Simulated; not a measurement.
Isolated molecules relaxed with PBE0-D4/def2-TZVP; ΔE leaves out vibrations. CCSD(T)/CBS is the MP2 limit (def2-TZVPP, def2-QZVPP) plus CCSD(T) − MP2 in def2-TZVPP, frozen cores. This one scheme is used for every species. DFT in def2-TZVPP. HSE06 is defined as in plane-wave codes. For Ge outer-core shells are correlated without core-valence functions, which leaves a few kJ/mol of doubt a bond. Scalar relativity is left out up to krypton. Each species was taken in one conformer, which may not be the lowest.

`[CH3][Ge]([Cl])([Cl])[Cl]` + NH₃ → `[CH3][Ge]([NH2])([Cl])[Cl]` + HCl  (ligand exchange at a Ge–Cl bond)

| level | ΔE (kJ/mol) | difference from CCSD(T)/CBS |
| --- | --- | --- |
| LDA (SPW92) | 59.8 | -0.2 |
| r2SCAN0-D4 | 65.7 | 5.7 |
| BHLYP-D4 | 66.0 | 6.0 |
| CAM-B3LYP-D4 | 61.0 | 1.0 |
| HSE06 | 66.7 | 6.7 |
| RPA@PBE/def2-TZVPP | 55.8 | -4.2 |
| MP2/def2-SVP | 58.2 | -1.8 |
| CCSD/def2-SVP | 57.4 | -2.6 |
| CCSD(T)/def2-SVP | 57.6 | -2.4 |
| CCSD(T)/def2-TZVPP | 57.8 | -2.2 |
| CCSD(T)/CBS | 60.0 | 0 |

Largest T1 diagnostic among the species: 0.009.

Leaving LDA and LC-ωPBE aside and taking each functional with its dispersion term where it has one, the values, not all of them listed here, spread over 8.7 kJ/mol, from CAM-B3LYP-D4 to B97M-V. LDA lies −7.9 kJ/mol from PBE without D4. In def2-TZVPP, CCSD(T) changes the Hartree–Fock value by −6.0 kJ/mol (the triples alone add +0.6 kJ/mol) and MP2 changes it by −3.1 kJ/mol.

CCSD(T)/CBS has its own doubt, a few kJ/mol and more with outer-core shells, so smaller differences from it don't rank the levels.

Wall times of runs on species here (2 to 10 atoms): LC-wPBE/def2-TZVPP single point, 0.75 s on 2 threads; r2SCAN0-D4/def2-TZVPP single point (4 runs), 0.55 to 7.5 s each on 2 to 4 threads; CCSD(T)/def2-QZVPP single point (2 runs), 0.95 to 10 s each on 2 threads; CCSD(T)/def2-TZVPP single point (4 runs), 0.25 s to 3.9 min each on 2 to 4 threads. They ran on various AMD EPYC and Arm Neoverse processors (where recorded). Some hosts were shared, so the times are rough. The program was a development build.
